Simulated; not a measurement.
Ligand exchange: Sc(CH3)2F + C2H2O → Sc(CH3)2(OH) + C2HF

Species: Sc(CH3)2F, singlet; C2H2O (ethynol) `C#CO`, singlet; Sc(CH3)2(OH), singlet; C2HF `C#CF`, singlet. The partners trade F for OH: Sc–F and C–OH bonds give way to Sc–OH and C–F.

Shapes, held fixed at every level: PBE0-D4/def2-TZVP. Flexible molecules stand in one conformer, not always the lowest. Programs: an electronic-structure code. Electronic energies: no zero-point or thermal term.

Estimate ΔE of this reaction.

The highest level, CCSD(T)/def2-TZVPP, gives ΔE = +92.4 kJ/mol; the levels span +92.4 to +102.3. The column of differences is taken from that level and isn't an error. No measured value is set beside it here. Outer-core shells of Sc are correlated in most correlated rows, in sets that cover them unevenly.

| level | kind | ΔE (kJ/mol) | less CCSD(T)/def2-TZVPP |
| --- | --- | --- | --- |
| HF/def2-TZVPP | Hartree–Fock | +98.6 | +6.2 |
| PBE-D4/def2-TZVPP | GGA | +102.3 | +9.9 |
| PBE0-D4/def2-TZVPP | global hybrid | +102.0 | +9.6 |
| B2PLYP/def2-TZVPP | double hybrid | +97.6 | +5.2 |
| CCSD(T)/def2-SVP | coupled cluster or CI | +92.4 | 0.0 |
| CCSD/def2-SVP | coupled cluster or CI | +93.0 | +0.6 |
| CCSD(T)/def2-TZVPP | coupled cluster or CI | +92.4 | 0.0 |

Run times: 22 timed runs behind this (inputs of 4 to 11 atoms) took 0.3 s to 2.4 min of wall time each (median 3.4 s), on 2 to 4 threads of AMD EPYC 7R13 or Arm Neoverse V2. Of these: PBE-D4/def2-TZVPP single point (4 runs), 0.5 to 2.5 s each; CCSD(T)/def2-TZVPP single point (4 runs), 2.7 s to 2.4 min each. This isn't a like-for-like benchmark. The hosts were shared, and the program was a development build.
